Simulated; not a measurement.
A nudged elastic band was laid between two geometries of C₃H₈Si₂ (13 atoms, charge 0, multiplicity 1).

These are results of RKS PBE0-D4/def2-SVP, not measurements.

```
movable images  : 5
climbing image  : yes
spring          : 5.0 eV/Å²
optimiser       : quadratic models (default)
start path      : through a guess of the saddle point
force threshold : 0.05 eV/Å
iteration limit : 60
end points      : relaxed
```

Initial state:

```xyz
13
Properties=species:S:1:pos:R:3
Si -2.073 0.856 0.295
C -0.363 0.173 0.059
C 0.009 -1.098 -0.243
C 1.519 -1.194 -0.339
Si 1.447 0.665 0.078
H -2.225 1.430 1.669
H -2.341 1.951 -0.688
H -3.093 -0.224 0.106
H -0.672 -1.951 -0.400
H 1.889 -1.483 -1.337
H 1.975 -1.870 0.403
H 2.033 1.092 1.387
H 1.915 1.619 -0.975
```

Final state:

```xyz
13
Properties=species:S:1:pos:R:3
Si -2.075 0.856 0.286
C -0.364 0.173 0.050
C 0.037 -1.125 0.031
C 1.534 -1.208 -0.189
Si 1.416 0.694 -0.234
H -3.060 -0.257 0.462
H -2.124 1.742 1.490
H -2.480 1.678 -0.897
H -0.615 -2.005 0.156
H 1.825 -1.727 -1.117
H 2.087 -1.668 0.646
H 2.100 1.446 0.863
H 1.740 1.366 -1.531
```

(1) Which bonds break or form, and what moves?

(2) Give the energies along the band, and the barrier.

(3) What is the geometry of the highest image?

(4) What are the harmonic wavenumbers there?

The band took 8 iterations and about 5 core-minutes.

Answers

(1) No bond is made or broken. The dihedral H8–Si1–C2–Si5 goes from -180 to 59°. The two ends are copies of one structure, up to a mirror image or an exchange of like atoms.

(2) It converged. The highest image is number 3 of 0 to 6, 0.044 eV above the ends, which have the same energy within 2 meV. A vibrational analysis at the climbing image gives one clearly imaginary mode, 100i cm⁻¹: a first-order saddle point.

```json
{"image": "0", "path coordinate (Å)": "0.00", "energy (eV)": "0.000", "dihedral H8–Si1–C2–Si5 (°)": "-180"}
{"image": "1", "path coordinate (Å)": "0.76", "energy (eV)": "0.011", "dihedral H8–Si1–C2–Si5 (°)": "160"}
{"image": "2", "path coordinate (Å)": "1.52", "energy (eV)": "0.033", "dihedral H8–Si1–C2–Si5 (°)": "140"}
{"image": "3", "path coordinate (Å)": "2.29", "energy (eV)": "0.044", "dihedral H8–Si1–C2–Si5 (°)": "119"}
{"image": "4", "path coordinate (Å)": "3.03", "energy (eV)": "0.032", "dihedral H8–Si1–C2–Si5 (°)": "99"}
{"image": "5", "path coordinate (Å)": "3.77", "energy (eV)": "0.010", "dihedral H8–Si1–C2–Si5 (°)": "79"}
{"image": "6", "path coordinate (Å)": "4.52", "energy (eV)": "0.000", "dihedral H8–Si1–C2–Si5 (°)": "59"}
```

(3) 
```xyz
13
Properties=species:S:1:pos:R:3
Si -2.070 0.865 0.311
C -0.364 0.162 0.056
C 0.030 -1.134 -0.039
C 1.529 -1.211 -0.246
Si 1.419 0.691 -0.172
H -2.670 0.371 1.591
H -2.002 2.356 0.372
H -2.986 0.475 -0.807
H -0.624 -2.019 0.025
H 1.828 -1.672 -1.201
H 2.070 -1.727 0.565
H 2.094 1.367 0.979
H 1.766 1.442 -1.419
```

(4) 100i, 162, 171, 217, 413, 502, 547, 611, 665, 695, 704, 783, 790, 880, 924, 944, 946, 948, 963, 1041, 1095, 1153, 1256, 1405, 1624, 2216, 2218, 2220, 2222, 2236, 3076, 3108, 3134 cm⁻¹.

The run took 2.4 min on 2 threads of Arm Neoverse V1, on a shared host, peak memory 0.28 GiB.
